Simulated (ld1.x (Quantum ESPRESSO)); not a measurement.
**Building the ultrasoft potential for caesium (Cs) (PBE, scalar-relativistic).**

- Element: Cs
- Generator: ld1.x (Quantum ESPRESSO) 7.5
- Type: ultrasoft
- Functional: PBE
- Relativity: scalar-relativistic
- Frozen core: [Kr] 4d10
- Valence charge: 9
- Reference configuration: 5s2 5p6 5d0 6s0 6p1
- Partial waves: 5s (bound): rcut 2.45, rcutus 2.95 bohr; 6s (bound, empty): rcut 2.45, rcutus 2.95 bohr; 5p (bound): rcut 2.75, rcutus 3.10 bohr; 6p (bound): rcut 2.75, rcutus 3.10 bohr; 5d (bound, empty): rcut 2.40, rcutus 3.35 bohr; 5d channel at 0.3 Ry: rcut 2.40, rcutus 3.35 bohr
- Local potential: all-electron potential smoothed inside 2.40 bohr (lloc = -2)
- Core correction: none
- Augmentation charge: PSQ, inside the norm-conserving radii

All-electron outer shells of the reference configuration (PBE, scalar-relativistic, ld1.x):

| shell | level (eV) | outermost node (bohr) | outermost maximum (bohr) |
| --- | --- | --- | --- |
| 4p | -162.08 | 0.36 | 0.67 |
| 4d | -75.52 | 0.33 | 0.72 |
| 5s | -27.99 | 0.82 | 1.54 |
| 5p | -14.75 | 0.89 | 1.79 |
| 6s | -2.70 | 2.10 | 4.56 |
| 6p | -1.30 | 2.58 | 6.81 |
| 5d | -1.11 | 1.05 | 3.06 |

(1) Is the overlap operator S = 1 + Σ q|β⟩⟨β| positive definite (Bessel basis up to 400 Ry)?

Answers

(1) No: its lowest eigenvalue is -0.095, in the p channel, so the generalised eigenproblem breaks down once the basis is large enough.

Its largest configuration-test error is +16 meV (5s2 5p5 5d0 6s1 6p0). Test run stopped at test 6 of 7 (negative rho).

The ghost test of this file was not conclusive. Its overlap operator is not positive definite in a basis up to 400 Ry (lowest eigenvalue p -0.10), so the file is unfit for use: the generalised eigenproblem breaks down once the basis is large enough, and its test numbers describe a broken file.

The run behind this took 3.1 s on one thread (processor not recorded).
